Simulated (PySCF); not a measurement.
## Core-level binding energies of `C#[C][Ge@@H]1[CH2]CC[C@@H](C)[CH2]1`

C8H14Ge.
Numbering: `[CH:1]#[C:2][Ge@@H:3]1[CH2:4][CH2:5][CH2:6][C@@H:7]([CH3:8])[CH2:9]1`

Structure used (PBE0-D3(BJ)/def2-SVP), in Å, numbered top down from 1:
```
atom  x, y, z in Å
C1     4.1946   -1.2542    0.2230
C2     3.0626   -0.9282   -0.0831
Ge3    1.2775   -0.4102   -0.5164
C4     1.0016    1.4933   -0.1569
C5    -0.4896    1.7963    0.0070
C6    -1.2019    0.9323    1.0506
C7    -1.3358   -0.5671    0.7323
C8    -2.1383   -0.8172   -0.5414
C9     0.0193   -1.2892    0.7015
H10    5.1963   -1.5442    0.4862
H11    1.0401   -0.7608   -1.9988
H12    1.4543    2.1096   -0.9485
H13    1.5444    1.7210    0.7760
H14   -1.0009    1.6947   -0.9663
H15   -0.6159    2.8554    0.2902
H16   -2.2155    1.3386    1.2063
H17   -0.6808    1.0420    2.0190
H18   -1.9165   -1.0031    1.5657
H19   -2.3218   -1.8933   -0.6844
H20   -3.1156   -0.3109   -0.5031
H21   -1.6157   -0.4576   -1.4425
H22   -0.1021   -2.3520    0.4399
H23    0.4928   -1.2580    1.6968
```

Method: PySCF 2.14.0, delta-SCF UKS SCAN, pcX-2 on the ionised atom, pcseg-1 elsewhere, spin-free X2C. Binding energies are ΔSCF values: E(core-ionised, relaxed orbitals) − E(ground state) at a fixed geometry, referred to the vacuum level.

Problem. What binding energy does each computed site have?

Solution. 
```csv
atom(s),environment,level,binding energy (eV),above the level's lowest (eV),count
C9,sp3 carbon bound to germanium,C 1s,289.82,0.00,1
C2,alkyne carbon,C 1s,289.84,+0.02,1
C1,terminal alkyne carbon,C 1s,289.88,+0.06,1
C4,sp3 carbon bound to germanium,C 1s,289.90,+0.08,1
C6,ring CH2 carbon,C 1s,290.31,+0.49,1
C8,methyl carbon,C 1s,290.39,+0.57,1
C5,ring CH2 carbon,C 1s,290.44,+0.62,1
C7,sp3 CH carbon,C 1s,290.47,+0.65,1
```

The listed C 1s values span 0.65 eV, from C9 (bonded to C, 2 H and Ge) to C7 (bonded to 3 C and H). The values 289.82, 289.84, 289.88 and 289.90 eV; the values 290.44 and 290.47 eV lie too close for their order to be trusted.

Problem. What is the C 1s shift of C4 against C6?

Solution. 289.90 − 290.31 = -0.41 eV, or -40 kJ/mol.

Problem. What is the longest wavelength that can ionise C 1s of C7 vertically?

Solution. λ = hc/E = 12398.42 eV Å / 290.47 eV = 42.684 Å.

The unrestricted hole states depart most from a pure doublet (⟨S²⟩ = 0.75; over 0.85 named) for C 1s of C2 (0.87), which makes this value less certain. No level of germanium is listed. One conformer (not necessarily the lowest) at the PBE0-D3(BJ)/def2-SVP geometry, without solvent, vibrations or thermal averaging.

The PySCF run behind this (23 atoms in its input) took 3.9 min on one thread of Intel Xeon Platinum 8375C, with a peak memory of 1 GiB. The host was shared, so the time is rough.
